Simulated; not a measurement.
The gradient vanishes at this geometry of HgCl2 (point group D∞h).

```xyz
3

Hg    -0.0002     0.0001    -0.0002
Cl     1.6234     0.4412    -1.5488
Cl    -1.6232    -0.4413     1.5491
```
Charge 0, spin multiplicity 1.

Q: Is this stationary point a minimum or a saddle point for B3LYP (VWN5)/def2-TZVP with def2 ECPs, unrestricted as run? Give the evidence from the Hessian.

A: Minimum. Vibrational wavenumbers (cm⁻¹): 97, 97, 336, 390. No other multiplicity that converged ends lower. At this point <S²> = 0.00. Spin–orbit coupling is left out, which matters for heavy atoms.
